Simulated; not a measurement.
Consider the cleavage of the Al–B bond: `C[B](C)[AlH2]` + `CC(C)(C)O` → `CC(C)(C)[O][AlH2]` + `CBC`.

Computed with an electronic-structure code on PBE0-D4/def2-TZVP structures; ΔE is electronic, products minus reactants. CCSD(T)/CBS adds triple-zeta CCSD(T) − MP2 to the extrapolated MP2 energy (def2 sets, frozen cores). Functionals use def2-TZVPP. One conformer a species, not always the lowest.

CCSD(T)/CBS gives -177.7 kJ/mol.

Q: Another level gave -180.8 kJ/mol. Which?
A. CAM-B3LYP/def2-TZVPP
B. LC-ωPBE/def2-TZVPP
C. LDA (SPW92)/def2-TZVPP
D. BLYP-D4/def2-TZVPP

A: D. BLYP-D4 -180.8, LDA (SPW92) -164.1, CAM-B3LYP -185.1, LC-ωPBE -172.1 kJ/mol.

Largest T1 diagnostic among the species: 0.011.

The D4 term adds −3.8 kJ/mol with B3LYP and −2.2 kJ/mol with PBE0; it sums over pairs of atoms, weighted by their polarisabilities, and B3LYP, whose exchange is more repulsive, gets the larger term. Leaving LDA and LC-ωPBE aside and taking each functional with its dispersion term where it has one, the values, not all of them listed here, spread over 27.7 kJ/mol, from BHLYP-D4 to PBE-D4. LDA lies −5.5 kJ/mol from PBE without D4. From PBE to PBE0 (25 % exact exchange), in def2-TZVPP and without D4, ΔE moves by −4.3 kJ/mol.

B3LYP here is the variant with VWN-RPA as its local correlation; programs differ in this.

CCSD(T)/CBS has its own doubt, a few kJ/mol and more with outer-core shells, so smaller differences from it don't rank the levels.

Wall-clock times of runs on species here (10 to 17 atoms): BLYP-D4/def2-TZVPP single point (4 runs), 2.1 to 12 s each on 2 to 4 threads, plus one NVIDIA H100 GPU for one of the runs; CCSD(T)/def2-TZVPP single point (4 runs), 25 s to 17 min each on 2 to 4 threads, plus one NVIDIA H100 GPU for one of the runs. The processor was Arm Neoverse V1 (where recorded). Some hosts and some GPUs were shared with other jobs. The program was a development build.
